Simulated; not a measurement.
# One elementary step

Start structure (AlH5O4, singlet), relaxed at PBE0-D4/def2-TZVP:

```xyz
10
angstrom
Al -0.6301 0.2016 0.5856
H -1.3289 1.6006 0.8112
O 1.0807 0.0578 0.9134
O -1.6148 -1.1728 0.7534
H -0.1700 1.3871 -1.6060
O -0.1557 0.4538 -1.3492
O 1.1823 0.0448 -1.6379
H 1.4553 -0.4698 1.6150
H -1.3328 -2.0732 0.6117
H 1.5140 -0.0301 -0.6973
```

The step: AlH₅O₄ ([OH][OH][AlH]([OH])[OH]) → AlH₃O₄ ([OH][Al]1([OH])[O][OH]1) + H₂; bonds formed: Al1–O7, H2–H5; dative contacts that become bonds: Al1–O6; bonds broken: Al1–H2, H5–O6. Basis: def2-TZVPP and def2-QZVPP; cores frozen in the correlated methods. Extrapolation: Hartree–Fock as exp(−7.88 √X), correlation as X^−2.97. Energies below are by CCSD(T) at an estimated basis limit (MP2 extrapolated from triple and quadruple zeta, plus CCSD(T) − MP2 in triple zeta).

(1) What are the electronic barrier and the energy of the step, from the start structure to the end structure? (To be estimated.)

T1 diagnostic: at most 0.014.

Results:

(1) Computed: Barrier 22.75 kcal/mol; step energy -7.13 kcal/mol (downhill); reverse barrier, their difference, 29.87 kcal/mol. Barrier and step energy count from the start structure, the reverse barrier from the end structure.

The saddle point: One imaginary mode of 1096i cm⁻¹.
| pair | start (Å) | saddle (Å) | end (Å) |
| --- | --- | --- | --- |
| Al1–O6 | 2.01 | 1.84 | 1.76 |
| Al1–O7 | 2.87 | 2.78 | 1.92 |
| H2–H5 | 2.69 | 1.03 | 0.75 |
| Al1–H2 | 1.58 | 1.76 | 3.17 |
| H5–O6 | 0.97 | 1.27 | 4.33 |

Zero-point energy (harmonic, PBE0-D4): ZPE is 40.59 kcal/mol at the start and 37.52 kcal/mol at the saddle, so the barrier goes from 22.75 to 19.67 kcal/mol.

Labels in which every atom is bracketed show which atoms are joined, not bond orders.

For scale, one of the runs: CCSD(T)/def2-TZVPP, 236 basis functions, launched by `dft run in.yaml --threads 4 --pin off --events-out ev --progress --plain --max-ram 9574MiB`. Hardware: 4 CPU threads of an Arm Neoverse V1, shared host. Wall time 2.6 min; peak host memory 4.5 GiB.
